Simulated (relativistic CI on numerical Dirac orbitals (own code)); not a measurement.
# What each ingredient does to the levels of Cn⁶⁴⁺

Base calculation: Dirac-Coulomb-Breit CI, orbitals from a KLI potential per configuration, model QED, unscaled Slater integrals.

Configurations in the expansion (outside the closed core [Ar] 3d10): 4s2.4p6.4d10.4f2, 4s2.4p6.4d9.4f3, 4s2.4p5.4d10.4f3, 4s2.4p6.4d10.4f.5s, 4s2.4p6.4d10.4f.5p, 4s2.4p6.4d10.5s2, 4s.4p6.4d10.4f3, 4s2.4p6.4d9.4f2.5s, 4s2.4p6.4d10.5s.5p, 4s2.4p6.4d10.4f.5d, 4s2.4p6.4d9.4f.5s2, 4s2.4p6.4d9.4f2.5p, 4s2.4p6.4d10.5s.5d, 4s2.4p6.4d10.5p2, 4s2.4p6.4d10.4f.5f, 4s2.4p6.4d9.4f.5s.5p. Levels of other configurations are missing.

Variants: (1) non-relativistic limit; (2) only the first 3 configurations. Shifts of the energy above 4s2.4p6.4d10.4f2 3H_4, in eV, for the lowest level and the first level of each name with at least 55 % of one term (blank where a level changes its place among those of its configuration and J or its character, or is not in the variant):

```tsv
Level	Base	Δ(1)	Δ(2)
4s2.4p6.4d10.4f2 3H_4	0.000	0.000	0.000
4s2.4p6.4d10.4f2 3F_2	6.785	-3.349	+0.011
4s2.4p6.4d10.4f2 3P_0	24.530	-8.308	+0.064
4s2.4p6.4d10.4f2 3H_5	44.899	-44.899	-0.005
4s2.4p6.4d10.4f2 3F_3	48.789	-45.353	-0.001
4s2.4p6.4d10.4f2 1I_6	56.699		+0.008
4s2.4p6.4d10.4f2 3P_1	62.205	-45.983	+0.020
4s2.4p6.4d10.4f2 3H_6	93.672		-0.003
4s2.4p6.4d10.4f2 3F_4	94.834		-0.001
4s2.4p6.4d10.4f2 1S_0	122.087	-83.521	+0.077
4s2.4p6.4d9.4f3 5G°_2	396.109	-20.391	+0.079
```

At this charge energies of transitions that change n are usually good to better than 1 %, and those within a shell (Δn = 0) to a few per cent.

Ionisation energy from the two ground configurations alone: base 4258.45 eV.

LS names give the leading component of a level, which can be under half, so a name can repeat, a term be missing and a line seem to break the LS rules.

Cost: 3 timed runs behind this took 0.66 to 2.6 s of wall time each, on one thread (processor not recorded).
